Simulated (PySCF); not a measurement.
PySCF was given this input:
```python
from pyscf import gto, scf, ci

mol = gto.Mole()
mol.atom = '''
    F    -0.91618110    1.15238538   -0.29155080
    C    -0.46839157    0.05873261    0.32814171
    F    -1.11356005   -0.98802538   -0.19018830
    Cl    1.28015243   -0.11536838    0.05662272
    H    -0.68457158    0.12962689    1.40421534
'''
mol.basis = 'cc-pvdz'
mol.verbose = 4
mol.max_memory = 1800
mol.build()

mf = scf.RHF(mol)
mf.kernel()

myci = ci.CISD(mf, frozen=8)
myci.kernel()
print('E(CISD) = %.10f' % myci.e_tot)
```

### Question
What does this run give for the SCF-reference Mulliken (on the basis functions themselves) charges in atom order, SCF-reference HOMO-LUMO gap?

### Answer

- SCF-reference Mulliken (on the basis functions themselves) charges in atom order = F1 -0.26, C2 0.56, F3 -0.26, Cl4 -0.13, H5 0.09
- SCF-reference HOMO-LUMO gap = 17.63 eV
